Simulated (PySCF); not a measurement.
Geometry:
| atom | x (Å) | y (Å) | z (Å) |
| --- | --- | --- | --- |
| In1 | -0.500 | 0.093 | -1.161 |
| Se2 | -0.538 | 0.158 | 1.753 |
| C3 | 0.982 | 1.319 | 2.072 |
| C4 | 0.371 | -1.539 | 1.988 |
| H5 | 1.799 | 1.062 | 1.387 |
| H6 | 1.305 | 1.234 | 3.118 |
| H7 | 0.648 | 2.346 | 1.873 |
| H8 | 1.232 | -1.598 | 1.309 |
| H9 | 0.686 | -1.656 | 3.033 |
| H10 | -0.351 | -2.324 | 1.727 |
| C11 | 1.678 | 0.228 | -1.354 |
| H12 | 1.963 | 0.046 | -2.403 |
| H13 | 2.201 | -0.523 | -0.741 |
| H14 | 2.050 | 1.228 | -1.082 |
| C15 | -1.699 | 1.879 | -1.522 |
| H16 | -1.891 | 1.995 | -2.601 |
| H17 | -1.184 | 2.788 | -1.175 |
| H18 | -2.672 | 1.811 | -1.014 |
| C19 | -1.430 | -1.884 | -1.269 |
| H20 | -1.799 | -2.076 | -2.289 |
| H21 | -2.295 | -1.949 | -0.591 |
| H22 | -0.720 | -2.685 | -1.013 |

Geometry: PBE0-D3(BJ)/def2-SVP; GIAO shifts from PySCF, gas phase, scalar relativity only through the core potential, averaged over equivalent atoms.

At PBE0/pcSseg-1 (def2-TZVP on In) (251 basis functions, 61 s wall time on 1 thread of an Intel Xeon 6975P-C, shared host):
```json
{"atoms": "Se2", "δ (ppm)": "-26.0"}
{"atoms": "C3/C4", "δ (ppm)": "16.2"}
{"atoms": "C11/C15/C19", "δ (ppm)": "-11.5"}
{"atoms": "H5/H6/H7/H8/H9/H10", "δ (ppm)": "1.85"}
{"atoms": "H12/H13/H14/H16/H17/H18/H20/H21/H22", "δ (ppm)": "-0.35"}
```

δ = σ(ref) − σ, references computed at the same level: ⁷⁷Se (1769.71 ppm) against Me2Se; TMS for ¹³C (184.41 ppm) and ¹H (31.27 ppm).

Estimate the result of repeating the calculation with KT2/pcSseg-1 (def2-TZVP on In).

Results:


```tsv
atoms	δ at KT2/pcSseg-1 (def2-TZVP on In)	change
Se2	-25.2	+0.8
C3/C4	17.1	+0.9
C11/C15/C19	-9.9	+1.6
H5/H6/H7/H8/H9/H10	1.90	+0.05
H12/H13/H14/H16/H17/H18/H20/H21/H22	-0.27	+0.08
```

δ = σ(ref) − σ, references computed at the same level: ⁷⁷Se (1721.33 ppm) against Me2Se; ¹³C (183.22 ppm) and ¹H (31.18 ppm) vs TMS.

The largest change is at C11/C15/C19 (carbon bonded to In, 3 H). Cost: 251 basis functions, 94 s wall time on 1 thread of an Intel Xeon 6975P-C, shared host.

In is described by an effective core potential, so it has no shielding of its own here; spin–orbit effects on the atoms bonded to it, which can be large, are absent, and the values of these neighbours are rough. Relativistic effects, spin–orbit coupling among them, are left out; they matter for Se and for the light atoms bonded to it.
